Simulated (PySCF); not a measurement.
Magnetic shielding above rings: a mixed set.

Definitions: NICS(0) = −σiso at the ring centroid; NICS(1) = −σiso and NICS(1)zz = −σzz at ±1 Å along the ring normal z. Level: GIAO PBE0/pcSseg-1 (PySCF, non-relativistic, gas phase) on the GFN2-xTB geometries, one conformer each. Atom numbers follow the mapped SMILES.

Question: Order these rings by mean NICS(1)zz, lowest (most negative) first (ppm).
A. ring C2–C3–C4–C5–C6–C11 in `[CH3:1][c:2]1[cH:3][cH:4][cH:5][c:6]([S:7](=[O:8])(=[O:9])[Cl:10])[c:11]1[F:12]`
B. ring C5–C6–C7–C8–C9–C10 in `[S:1]=[P@@H:2]1[CH2:3][CH2:4][c:5]2[cH:6][cH:7][cH:8][cH:9][c:10]21`
C. ring C5–C6–C7–C8–S9 in `[CH:1]1=[CH:2][CH2:3][P:4]([c:5]2[cH:6][cH:7][cH:8][s:9]2)[CH2:10]1`
D. ring C2–C3–N4–C5–N7 in `[CH3:1][c:2]1[cH:3][nH+:4][c:5]([F:6])[nH:7]1` (charge +1)
E. ring C4–C5–C6–P7 in `[CH3:1][CH:2]([CH3:3])[C@@H:4]1[CH2:5][CH2:6][P@@H+:7]1[CH3:8]` (charge +1)
F. ring P3–C4–C5–C6–C7 in `[CH3:1][CH2:2][P@@H+:3]1[CH2:4][CH2:5][CH2:6][C@@H:7]1[CH3:8]` (charge +1)

Answer: B (-27.6), A (-26.4), C (-25.0), D (-23.7), F (-3.0), E (4.8).

```csv
SMILES,ring,NICS(0),NICS(1),NICS(1)zz,HOMA,rms pucker (Å),ring atoms with four or more neighbours
S=[P@@H]1CCc2ccccc21,6-membered carbocycle; formal bonds all aromatic,-8.4,-11.4,-27.6,1.00,0.00,0
Cc1cccc(S(=O)(=O)Cl)c1F,6-membered carbocycle; formal bonds all aromatic,-11.0,-11.5,-26.4,0.99,0.00,0
C1=CCP(c2cccs2)C1,5-membered ring with S; formal bonds all aromatic,-11.8,-11.0,-25.0,0.79,0.00,0
Cc1c[nH+]c(F)[nH]1,5-membered ring with 2 N; formal bonds all aromatic,-14.2,-9.2,-23.7,0.89,0.00,0
CC[P@@H+]1CCC[C@@H]1C,5-membered ring with P; formal bonds all single,-6.1,-4.6,-3.0,–,0.20,5
CC(C)[C@@H]1CC[P@@H+]1C,4-membered ring with P; formal bonds all single,-1.8,-1.3,4.8,–,0.13,4
```

NICS(0) gives another order. The isotropic NICS(1) gives another order. Over the 4 rings with a HOMA value its correlation coefficient with NICS(1)zz is -0.71. HOMA uses Krygowski's 1993 parameters; it is left out where a ring has a four-coordinate atom, a triple bond, no multiple bond or a kind of bond without parameters. NICS(1) and NICS(1)zz are means over the two faces.

Run times: 6 timed runs behind this (PBE0/pcSseg-1 NMR shielding; inputs of 13 to 24 atoms) took 29 s to 2.5 min of wall time each (median 87 s), on one thread of Intel Xeon Platinum 8488C (where recorded). Some hosts were shared with other jobs, which can slow a run.
